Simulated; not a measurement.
All-electron atom: the lawrencium ion Lr60+ in [Kr] 4d7 (the NIST ground configuration).

Calculated with a radial shooting solver on a logarithmic mesh with Libxc functionals: scalar-relativistic Kohn-Sham, BLYP, spin-polarised, spherical densities, finite nucleus; open shells are filled with parallel spins first (spin-orbit coupling, left out, can overturn this in heavy ions); Fermi nuclear charge, rms radius 5.95 fm (estimated from 0.836 A^(1/3) + 0.57 fm).

Energy parts (hartree):
| part | energy |
|---|---|
| total | -34656.7454 |
| kinetic | 43738.4490 |
| electron-nucleus | -84401.8703 |
| Hartree | 6448.0069 |
| exchange-correlation | -441.3309 |

Orbitals (lengths in bohr, moments of r in powers of bohr):
| orbital | occ. | eigenvalue (hartree) | <r> |
|---|---|---|---|
| 1s up | 1 | -5775.047 | 0.01143 |
| 1s down | 1 | -5775.043 | 0.01143 |
| 2s up | 1 | -1230.025 | 0.04789 |
| 2s down | 1 | -1229.842 | 0.04789 |
| 2p up | 3 | -1000.199 | 0.04631 |
| 2p down | 3 | -1000.033 | 0.04631 |
| 3s up | 1 | -410.2704 | 0.1231 |
| 3s down | 1 | -410.1738 | 0.1231 |
| 3p up | 3 | -347.5108 | 0.1295 |
| 3p down | 3 | -347.4056 | 0.1295 |
| 3d up | 5 | -303.4847 | 0.1183 |
| 3d down | 5 | -303.3246 | 0.1183 |
| 4s up | 1 | -187.3149 | 0.2493 |
| 4s down | 1 | -186.8849 | 0.2493 |
| 4p up | 3 | -164.7820 | 0.2669 |
| 4p down | 3 | -164.3592 | 0.2670 |
| 4d up | 5 | -147.3446 | 0.2662 |
| 4d down | 2 | -146.9186 | 0.2663 |

The highest occupied level is 4d down at -3997.9 eV. The electron density at the nucleus is 1.781e+07 e/bohr^3 (large components only).

Cost: the calculation behind this took 0.19 s of wall time on one thread (processor not recorded).
